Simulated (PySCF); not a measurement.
Run record: geometry optimisation, `C=CC/C=C1\C[C@@H](C#N)\C1=C/F`.

Method: PBE0-D3(BJ)/def2-SVP geometry optimisation, gas phase (PySCF 2.14.0). Start geometry: GFN2-xTB. The input is one job of a driver script: a line of settings, then coordinates in Å.

Input:
```
{"job": {"xc": "PBE0", "basis": "def2-SVP", "d3": "d3bj", "grid": 1, "kind": "geom"}, "charge": 0, "multiplicity": 1}
C      4.088011    -0.501246    -0.377794
C      2.891309    -0.414069     0.169902
C      1.881396     0.647798    -0.159179
C      0.674898     0.026987    -0.792785
C     -0.542103     0.050577    -0.263643
C     -1.127136     0.646043     0.997738
C     -2.509728     0.079899     0.570501
C     -3.507232     1.079859     0.308923
N     -4.273791     1.900234     0.094250
C     -1.837469    -0.473937    -0.675118
C     -2.280816    -1.151144    -1.722425
F     -3.567232    -1.515589    -1.845985
H      4.432780     0.215422    -1.105595
H      4.778000    -1.285988    -0.117902
H      2.564526    -1.146865     0.896116
H      1.589149     1.173418     0.752811
H      2.324698     1.366650    -0.853041
H      0.843144    -0.483999    -1.730945
H     -0.743535     0.231466     1.928582
H     -1.089420     1.734056     1.044021
H     -2.924867    -0.682662     1.234022
H     -1.674993    -1.477526    -2.554673
```

Estimate the output.

```
step   0  E = -540.56024833  max force = 0.026539
step   1  E = -540.56362064  max force = 0.003430
step   2  E = -540.56353759  max force = 0.005855
step   3  E = -540.56372812  max force = 0.001221
step   4  E = -540.56374258  max force = 0.000778
step   5  E = -540.56375843  max force = 0.000864
step   6  E = -540.56377350  max force = 0.000643
step   7  E = -540.56378777  max force = 0.000775
step   8  E = -540.56379771  max force = 0.000658
step   9  E = -540.56381011  max force = 0.000480
step  10  E = -540.56381780  max force = 0.000526
step  11  E = -540.56381764  max force = 0.000334
optimisation converged
```

Energies in Eh; «max force» is the largest Cartesian gradient component in Eh/bohr.

At which steps does the energy rise by more than 1e-5 Eh?

At step 2 (+0.08 mEh).

How much energy does the optimisation release, in kcal/mol?

E(step 0) − E(last step) = 0.003569 Eh, which is 2.2 kcal/mol.

Main results: final energy -540.56382 Eh after 11 steps; dipole 4.80 D.

Where do the atoms end?

0.149 Å rms from the input after alignment:
```
atom  x, y, z in Å
C1     4.2167   -0.5151   -0.5183
C2     2.9750   -0.4088   -0.0449
C3     1.9897    0.6541   -0.4405
C4     0.7584    0.0792   -1.0708
C5    -0.4739    0.1886   -0.5592
C6    -1.0267    0.8444    0.6956
C7    -2.4296    0.2474    0.3399
C8    -3.5286    1.1906    0.2114
N9    -4.3897    1.9581    0.1159
C10   -1.8090   -0.2783   -0.9489
C11   -2.3509   -0.8797   -2.0079
F12   -3.6489   -1.1425   -2.0650
H13    4.6143    0.1990   -1.2472
H14    4.8852   -1.3161   -0.1922
H15    2.6107   -1.1481    0.6794
H16    1.7050    1.2442    0.4476
H17    2.4764    1.3533   -1.1430
H18    0.8975   -0.4823   -2.0016
H19   -0.6148    0.4963    1.6540
H20   -1.0093    1.9441    0.6768
H21   -2.7337   -0.5620    1.0237
H22   -1.7987   -1.1949   -2.8975
```

Cost: about 8 min of CPU time on one thread; the machine was shared, so the figure is rough.
Labels such as C1 count atoms from 1, the log's own numbers from 0.
